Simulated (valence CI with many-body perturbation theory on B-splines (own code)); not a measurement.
## Db91+: electric-dipole lines

Calculated by relativistic CI+MBPT: four valence electrons over a frozen Dirac-Fock core [Ne], a basis of 11 s, 11 p, 9 d, 7 f, 5 g, 2 h, 1 i functions for each j, with the one-electron correlation potential Σ1, the two-electron term Σ2, the three-electron term Σ3, Breit, model QED; selected CI, second order for the rest (own B-spline code, finite nucleus).

No measured spectrum was set against this ion. As an estimate, large intervals hold to a few tenths of a per cent, small ones and those within an open d or f shell to about a per cent.

Lines 201 to 250 of 275 in falling wavelength, among levels below 5444.3 eV, chosen from the strongest by gf and those to the six lowest levels. Wavelengths and rates use the calculated energies. Electric multipoles are in the length gauge, E1 and E2 with the static RPA response of the core. Weak lines are less certain than strong ones. Lines between different terms over intervals too small for the method are left out, as are lines whose strength nearly cancels. The highest levels of a list are the least certain.

Levels are named by their leading jj configuration (3d3/2^4 stands for four electrons in 3d with j = 3/2), which in mixed levels can hold well under half, so a name can repeat and another be missing. Letters in brackets count levels of one name in rising energy.

```csv
λ vac (nm),Upper,Lower,A (s⁻¹),S (a.u.)
0.4963,(3s^2 3p3/2 3d3/2) J=1,(3s^2 3p1/2 3p3/2) J=1,1.34e+14,2.43e-02
0.4956,(3s^2 3p3/2 3d3/2) J=2,(3s^2 3p1/2 3p3/2) J=1,4.15e+13,1.25e-02
0.4955,(3s^2 3p1/2 3d3/2) J=1,(3s^2 3p1/2^2) J=0,1.54e+14,2.78e-02
0.4954,(3s 3p1/2 3d3/2^2) J=1 [b],(3s 3p1/2^2 3d3/2) J=1,1.03e+14,1.86e-02
0.4954,(3s^2 3d3/2 3d5/2) J=1,(3s^2 3p1/2 3d5/2) J=2,1.27e+14,2.28e-02
0.4942,(3s 3p1/2 3d3/2^2) J=2 [b],(3s 3p1/2^2 3d3/2) J=1,2.83e+13,8.42e-03
0.4929,(3s 3p1/2 3p3/2 3d3/2) J=2 [e],(3s 3p1/2^2 3p3/2) J=2,4.39e+13,1.30e-02
0.4913,(3s 3p1/2 3p3/2 3d3/2) J=1 [d],(3s 3p1/2^2 3p3/2) J=2,1.05e+12,1.84e-04
0.4882,(3s 3p1/2 3p3/2 3d3/2) J=2 [f],(3s^2 3p1/2 3d3/2) J=2,5.71e+13,1.64e-02
0.4873,(3s 3p1/2 3p3/2 3d3/2) J=2 [f],(3s 3p1/2^2 3p3/2) J=1,1.12e+10,3.19e-06
0.4812,(3s 3p1/2 3p3/2 3d3/2) J=2 [f],(3s 3p1/2^2 3p3/2) J=2,2.17e+12,5.97e-04
0.4799,(3s^2 3d3/2^2) J=0 [b],(3s 3p1/2^2 3p3/2) J=1,1.19e+12,6.46e-05
0.4446,(3s 3p1/2 3p3/2 3d5/2) J=2 [a],(3s^2 3p1/2 3d3/2) J=2,5.91e+09,1.28e-06
0.4439,(3s 3p1/2 3p3/2 3d5/2) J=2 [a],(3s 3p1/2^2 3p3/2) J=1,8.39e+10,1.81e-05
0.4424,(3s 3p1/2 3p3/2 3d5/2) J=3 [a],(3s^2 3p1/2 3d3/2) J=2,6.15e+09,1.84e-06
0.4398,(3s 3p1/2 3p3/2 3d5/2) J=3 [b],(3s^2 3p1/2 3d3/2) J=2,1.22e+09,3.59e-07
0.4390,(3s 3p1/2 3p3/2 3d5/2) J=1 [a],(3s^2 3p1/2 3d3/2) J=2,1.19e+11,1.49e-05
0.4388,(3s 3p1/2 3p3/2 3d5/2) J=2 [a],(3s 3p1/2^2 3p3/2) J=2,4.66e+11,9.71e-05
0.4383,(3s 3p1/2 3p3/2 3d5/2) J=1 [a],(3s 3p1/2^2 3p3/2) J=1,5.60e+11,6.99e-05
0.4377,(3s 3p1/2 3p3/2 3d5/2) J=2 [b],(3s^2 3p1/2 3d3/2) J=2,5.33e+11,1.10e-04
0.4370,(3s 3p1/2 3p3/2 3d5/2) J=2 [b],(3s 3p1/2^2 3p3/2) J=1,3.13e+11,6.44e-05
0.4366,(3s 3p1/2 3p3/2 3d5/2) J=3 [a],(3s 3p1/2^2 3p3/2) J=2,1.97e+11,5.66e-05
0.4366,(3s 3p1/2 3p3/2 3d5/2) J=3 [c],(3s^2 3p1/2 3d3/2) J=2,3.59e+10,1.03e-05
0.4354,(3s 3p1/2 3p3/2 3d5/2) J=1 [b],(3s^2 3p1/2 3d3/2) J=2,3.71e+09,4.53e-07
0.4349,(3s^2 3p3/2 3d5/2) J=2,(3s^2 3p1/2 3p3/2) J=2,2.21e+11,4.49e-05
0.4347,(3s 3p1/2 3p3/2 3d5/2) J=1 [b],(3s 3p1/2^2 3p3/2) J=1,1.26e+11,1.54e-05
0.4342,(3s 3p1/2 3p3/2 3d5/2) J=3 [b],(3s 3p1/2^2 3p3/2) J=2,2.79e+09,7.90e-07
0.4334,(3s 3p1/2 3p3/2 3d5/2) J=1 [a],(3s 3p1/2^2 3p3/2) J=2,9.54e+09,1.15e-06
0.4330,(3s^2 3p3/2 3d5/2) J=2,(3s^2 3p1/2 3p3/2) J=1,5.00e+09,1.00e-06
0.4327,(3s 3p1/2 3p3/2 3d5/2) J=2 [c],(3s^2 3p1/2 3d3/2) J=2,2.12e+10,4.24e-06
0.4323,(3s 3p1/2 3p3/2 3d5/2) J=3 [d],(3s^2 3p1/2 3d3/2) J=2,3.24e+08,9.05e-08
0.4322,(3s 3p1/2 3p3/2 3d5/2) J=1 [c],(3s^2 3p1/2 3d3/2) J=2,3.17e+10,3.79e-06
0.4321,(3s 3p1/2 3p3/2 3d5/2) J=2 [b],(3s 3p1/2^2 3p3/2) J=2,5.08e+11,1.01e-04
0.4320,(3s 3p1/2 3p3/2 3d5/2) J=2 [c],(3s 3p1/2^2 3p3/2) J=1,1.85e+11,3.68e-05
0.4315,(3s 3p1/2 3p3/2 3d5/2) J=1 [c],(3s 3p1/2^2 3p3/2) J=1,5.05e+10,6.00e-06
0.4310,(3s 3p1/2 3p3/2 3d5/2) J=3 [c],(3s 3p1/2^2 3p3/2) J=2,7.72e+11,2.14e-04
0.4309,(3s 3p1/2 3p3/2 3d5/2) J=0,(3s 3p1/2^2 3p3/2) J=1,2.06e+12,8.14e-05
0.4306,(3s^2 3p3/2 3d5/2) J=3,(3s^2 3p1/2 3p3/2) J=2,6.44e+09,1.78e-06
0.4299,(3s 3p1/2 3p3/2 3d5/2) J=1 [b],(3s 3p1/2^2 3p3/2) J=2,3.46e+11,4.07e-05
0.4296,(3s 3p1/2 3p3/2 3d5/2) J=2 [d],(3s^2 3p1/2 3d3/2) J=2,1.13e+10,2.22e-06
0.4289,(3s 3p1/2 3p3/2 3d5/2) J=2 [d],(3s 3p1/2^2 3p3/2) J=1,1.73e+11,3.36e-05
0.4279,(3s^2 3p3/2 3d5/2) J=1,(3s^2 3p1/2 3p3/2) J=2,3.34e+11,3.88e-05
0.4272,(3s 3p1/2 3p3/2 3d5/2) J=2 [c],(3s 3p1/2^2 3p3/2) J=2,6.64e+10,1.28e-05
0.4268,(3s 3p1/2 3p3/2 3d5/2) J=3 [d],(3s 3p1/2^2 3p3/2) J=2,1.72e+10,4.62e-06
0.4267,(3s 3p1/2 3p3/2 3d5/2) J=1 [c],(3s 3p1/2^2 3p3/2) J=2,1.15e+10,1.32e-06
0.4260,(3s^2 3p3/2 3d5/2) J=1,(3s^2 3p1/2 3p3/2) J=1,1.85e+10,2.12e-06
0.4244,(3s^2 3d3/2 3d5/2) J=3,(3s^2 3p1/2 3d3/2) J=2,4.57e+07,1.21e-08
0.4241,(3s 3p1/2 3p3/2 3d5/2) J=2 [d],(3s 3p1/2^2 3p3/2) J=2,3.08e+11,5.80e-05
0.4225,(3s^2 3d3/2 3d5/2) J=2,(3s^2 3p1/2 3d3/2) J=2,4.94e+10,9.19e-06
0.4219,(3s^2 3d3/2 3d5/2) J=2,(3s 3p1/2^2 3p3/2) J=1,3.08e+10,5.71e-06
```

Run time: the calculation behind this took 3.6 min on one thread of Arm Neoverse V1. The host was shared, so the time is rough.
